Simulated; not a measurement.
Species: Db II. Configuration: [Rn] 5f14 6d2 7s2 (the NIST ground configuration).

All-electron calculation, Dirac Kohn-Sham, PBE, spin-unpolarised, spherical densities, point nucleus; open shells fill j = l - 1/2 first. Program: a radial shooting solver on a logarithmic mesh with Libxc functionals.

Energy parts (eV):
total: -1082817.45
kinetic: 1466893.44
electron-nucleus: -2926134.11
Hartree: 393247.27
exchange-correlation: -16824.05

Orbitals (lengths in bohr, moments of r in powers of bohr; r(90%) holds 90 % of the orbital's charge):
\begin{tabular}{lrrrrrrr}
orbital & occ. & eigenvalue (eV) & <r> & <r^2> & r(90%) & <1/r> & small-component weight \\ \hline
1s1/2 & 2 & -161822.9 & 0.01100 & 0.0001742 & 0.0208 & 162.0 & 1.76e-01 \\
2s1/2 & 2 & -31889.30 & 0.04529 & 0.002510 & 0.0727 & 42.32 & 4.28e-02 \\
2p1/2 & 2 & -30840.82 & 0.03589 & 0.001671 & 0.0621 & 42.04 & 4.29e-02 \\
2p3/2 & 4 & -23247.30 & 0.04810 & 0.002825 & 0.0784 & 26.61 & 3.38e-02 \\
3s1/2 & 2 & -8380.848 & 0.1191 & 0.01643 & 0.177 & 15.02 & 1.49e-02 \\
3p1/2 & 2 & -7911.767 & 0.1111 & 0.01456 & 0.169 & 14.85 & 1.49e-02 \\
3p3/2 & 4 & -6102.208 & 0.1328 & 0.02056 & 0.199 & 10.74 & 1.22e-02 \\
3d3/2 & 4 & -5414.718 & 0.1136 & 0.01517 & 0.177 & 10.65 & 1.21e-02 \\
3d5/2 & 6 & -5082.930 & 0.1197 & 0.01671 & 0.185 & 9.960 & 1.15e-02 \\
4s1/2 & 2 & -2303.408 & 0.2564 & 0.07442 & 0.367 & 6.408 & 5.69e-03 \\
4p1/2 & 2 & -2085.693 & 0.2530 & 0.07312 & 0.367 & 6.273 & 5.57e-03 \\
4p3/2 & 4 & -1583.802 & 0.2937 & 0.09803 & 0.424 & 4.872 & 4.54e-03 \\
4d3/2 & 4 & -1256.223 & 0.2862 & 0.09433 & 0.423 & 4.702 & 4.32e-03 \\
4d5/2 & 6 & -1170.354 & 0.2974 & 0.1017 & 0.438 & 4.459 & 4.09e-03 \\
4f5/2 & 6 & -738.9518 & 0.2782 & 0.08962 & 0.425 & 4.232 & 3.74e-03 \\
4f7/2 & 8 & -714.4315 & 0.2835 & 0.09292 & 0.433 & 4.141 & 3.65e-03 \\
5s1/2 & 2 & -558.1040 & 0.5151 & 0.2970 & 0.726 & 2.928 & 2.05e-03 \\
5p1/2 & 2 & -466.1547 & 0.5283 & 0.3138 & 0.750 & 2.806 & 1.93e-03 \\
5p3/2 & 4 & -330.5541 & 0.6120 & 0.4207 & 0.869 & 2.263 & 1.53e-03 \\
5d3/2 & 4 & -200.0229 & 0.6600 & 0.4945 & 0.956 & 2.048 & 1.29e-03 \\
5d5/2 & 6 & -180.3470 & 0.6873 & 0.5363 & 0.996 & 1.947 & 1.21e-03 \\
5f5/2 & 6 & -33.0849 & 0.8883 & 0.9417 & 1.38 & 1.485 & 7.46e-04 \\
5f7/2 & 8 & -29.7553 & 0.9148 & 1.002 & 1.43 & 1.441 & 7.09e-04 \\
6s1/2 & 2 & -91.9470 & 1.110 & 1.377 & 1.57 & 1.234 & 5.26e-04 \\
6p1/2 & 2 & -62.9777 & 1.219 & 1.670 & 1.75 & 1.108 & 4.33e-04 \\
6p3/2 & 4 & -40.1910 & 1.486 & 2.486 & 2.15 & 0.8725 & 2.89e-04 \\
6d3/2 & 2 & -11.1525 & 2.219 & 5.771 & 3.43 & 0.5791 & 1.24e-04 \\
6d5/2 & 0 & -9.8357 & 2.386 & 6.688 & 3.70 & 0.5362 & 1.06e-04 \\
7s1/2 & 2 & -13.2355 & 2.913 & 9.523 & 4.21 & 0.4338 & 7.23e-05 \\
\end{tabular}

The highest occupied level is 6d3/2 at -11.152 eV. The density falls to 0.001 e/bohr^3 at r = 4.50 bohr. For comparison, the ionisation energy in NIST's Atomic Spectra Database is 14 eV (theoretical). In exact Kohn-Sham theory the highest level is minus the ionisation energy, but local and semilocal functionals leave it too shallow, through self-interaction and a potential that decays too fast; potentials with the right tail come closer. Summed over all electrons, <r^2> = 71.67 bohr^2, which gives a Langevin (diamagnetic) susceptibility term of -56.8 x 10^-6 cm^3/mol.

Beside tabulated values, note that spin-unpolarised runs miss the spin-polarisation part of the exchange energy of open shells.

Run time: the run behind this needed 0.23 s of wall time on one thread (processor not recorded).
